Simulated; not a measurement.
Reactions of `[CH3][Al]([SiH3])[Br]`.

Program: an electronic-structure code. Geometries: PBE0-D4/def2-TZVP. ΔE: electronic, gas phase. CCSD(T)/CBS is the MP2 limit (def2-TZVPP, def2-QZVPP) plus CCSD(T) − MP2 in def2-TZVPP, frozen cores. This one scheme is used for every species. DFT in def2-TZVPP. B3LYP here is the variant with VWN-RPA as its local correlation; programs differ in this. Elements past krypton have def2 core potentials. For Br, Ge, Hf, Se outer-core shells are correlated without core-valence functions, which leaves a few kJ/mol of doubt a bond. Scalar relativity is left out up to krypton. One conformer a species, not always the lowest. Close contacts that the SMILES don't draw, and that count in the energies: Br···Al 2.67 Å in `[CH3][AlH][SiH2]Br`.

```json
{"reaction": "`[CH3][Al]([SiH3])[Br]` + `[Cl][Hf]([Cl])([Cl])[SeH]` → `C[Se][Hf]([Cl])([Cl])[Cl]` + `[SiH3][AlH][Br]`", "B3LYP-D4 (kJ/mol)": "56", "PBE0-D4 (kJ/mol)": "57", "CCSD(T)/CBS(def2) (kJ/mol)": "55"}
{"reaction": "`[CH3][Al]([SiH3])[Br]` + HCl → `[CH3][Al]([Cl])[Br]` + SiH₄", "B3LYP-D4 (kJ/mol)": "-160", "PBE0-D4 (kJ/mol)": "-148", "CCSD(T)/CBS(def2) (kJ/mol)": "-160"}
{"reaction": "`[CH3][Al]([SiH3])[Br]` + HCl → `[CH3][Al]([SiH3])[Cl]` + HBr", "B3LYP-D4 (kJ/mol)": "-1", "PBE0-D4 (kJ/mol)": "2", "CCSD(T)/CBS(def2) (kJ/mol)": "2"}
{"reaction": "`[CH3][Al]([SiH3])[Br]` → `[CH3][AlH][SiH2]Br`", "B3LYP-D4 (kJ/mol)": "81", "PBE0-D4 (kJ/mol)": "77", "CCSD(T)/CBS(def2) (kJ/mol)": "81"}
{"reaction": "`[CH3][Al]([SiH3])[Br]` + `[OH][Al]([F])[F]` → `[F][Al]([F])[O][SiH3]` + `[CH3][AlH][Br]`", "B3LYP-D4 (kJ/mol)": "-99", "PBE0-D4 (kJ/mol)": "-79", "CCSD(T)/CBS(def2) (kJ/mol)": "-97"}
{"reaction": "`[CH3][Al]([SiH3])[Br]` + `CB([SiH3])Cl` → `[CH3][Al]([SiH3])[SiH3]` + `CB(Cl)Br`", "B3LYP-D4 (kJ/mol)": "71", "PBE0-D4 (kJ/mol)": "64", "CCSD(T)/CBS(def2) (kJ/mol)": "71"}
{"reaction": "`[CH3][Al]([SiH3])[Br]` + H₂ → `[SiH3][AlH][Br]` + CH₄", "B3LYP-D4 (kJ/mol)": "-21", "PBE0-D4 (kJ/mol)": "-19", "CCSD(T)/CBS(def2) (kJ/mol)": "-18"}
{"reaction": "`[CH3][Al]([SiH3])[Br]` + `C=C([SiH3])CCl` → `C=C([SiH3])C[SiH3]` + `[CH3][Al]([Cl])[Br]`", "B3LYP-D4 (kJ/mol)": "-213", "PBE0-D4 (kJ/mol)": "-205", "CCSD(T)/CBS(def2) (kJ/mol)": "-216"}
{"reaction": "`[CH3][Al]([SiH3])[Br]` + `S[SiH2][GeH3]` → `[CH3][Al]([SH])[Br]` + `[SiH3][SiH2][GeH3]`", "B3LYP-D4 (kJ/mol)": "-64", "PBE0-D4 (kJ/mol)": "-63", "CCSD(T)/CBS(def2) (kJ/mol)": "-65"}
{"reaction": "`[CH3][Al]([SiH3])[Br]` + `[SiH3][O][GeH3]` → `[CH3][Al]([SiH3])[O][SiH3]` + `[GeH3][Br]`", "B3LYP-D4 (kJ/mol)": "-42", "PBE0-D4 (kJ/mol)": "-37", "CCSD(T)/CBS(def2) (kJ/mol)": "-34"}
```

Largest T1 diagnostic: 0.014, for `[Cl][Hf]([Cl])([Cl])[SeH]`.

Wall times of runs on species here (2 to 15 atoms): PBE0-D4/def2-TZVPP single point (26 runs), 0.05 to 67 s each on 2 to 4 threads, plus one NVIDIA H100 GPU for one of the runs; CCSD(T)/def2-QZVPP single point (7 runs), 0.15 to 14 s each on 2 threads, plus one NVIDIA H100 GPU for 2 of the runs; PBE0-D4/def2-TZVP relaxation (26 runs), 0.15 s to 4.8 min each on 2 to 4 threads, plus one NVIDIA H100 GPU for 2 of the runs; PBE0-D4/def2-TZVP vibrational analysis (22 runs), 0.15 s to 7.9 min each on 2 to 4 threads, plus one NVIDIA H100 GPU for one of the runs. They ran on various AMD EPYC, Arm Neoverse and Intel Xeon processors (where recorded). Some hosts and some GPUs were shared with other jobs. The program was a development build.
